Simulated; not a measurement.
`N=C[Te][SiH3]` + H₂ → `C=N` + `[SiH3][TeH]`  (hydrogenolysis of a C–Te bond)

Gas-phase electronic energies from the program, PBE0-D4/def2-TZVP geometries. CBS: MP2 limit from def2 TZ/QZ plus the TZ coupled-cluster correction, frozen cores. This one scheme is used for every species. DFT in def2-TZVPP. B3LYP here is the variant with VWN-RPA as its local correlation; programs differ in this. def2 core potentials past Kr. For Te outer-core shells are correlated without core-valence functions, which leaves a few kJ/mol of doubt a bond. Each species was taken in one conformer, which may not be the lowest.

**Question.** Is it downhill or uphill in electronic energy at CCSD(T)/CBS, and by how much? (Best estimate.)

**Answer.** The program gave: Downhill: ΔE = -9.0 kcal/mol.

**Question.** What do these levels give: ωB97M-V, B3LYP, MP2/def2-TZVPP, SCS-MP2/def2-TZVPP, CCSD(T)/def2-TZVPP, MP2/def2-QZVPP? (Best estimate.)

**Answer.** The calculation gave: ωB97M-V -11.0, B3LYP -11.4, MP2/def2-TZVPP -7.5, SCS-MP2/def2-TZVPP -9.9, CCSD(T)/def2-TZVPP -10.2, MP2/def2-QZVPP -6.8 kcal/mol.

Largest T1 diagnostic among the species: 0.014.

From PBE to PBE0 (25 % exact exchange), in def2-TZVPP and without D4, ΔE moves by −3.6 kcal/mol. The D4 term adds +3.2 kcal/mol with B3LYP and +1.7 kcal/mol with PBE0; it sums over pairs of atoms, weighted by their polarisabilities, and B3LYP, whose exchange is more repulsive, gets the larger term. In def2-TZVPP, CCSD(T) changes the Hartree–Fock value by +10.2 kcal/mol (the triples alone add +2.6 kcal/mol) and MP2 changes it by +12.9 kcal/mol.

Wall-clock times of runs on species here (2 to 9 atoms): PBE0-D4/def2-TZVPP single point (4 runs), 0.05 to 2 s each on 2 to 4 threads; wB97M-V/def2-TZVPP single point (4 runs), 0.15 to 9 s each on 2 to 4 threads; PBE0-D4/def2-TZVP vibrational analysis (3 runs), 0.15 to 53 s each on 2 threads; CCSD(T)/def2-TZVPP single point (4 runs), 0.1 to 88 s each on 2 to 4 threads. The processor was Arm Neoverse V2 (where recorded). Some hosts were shared with other jobs. The program was a development build.
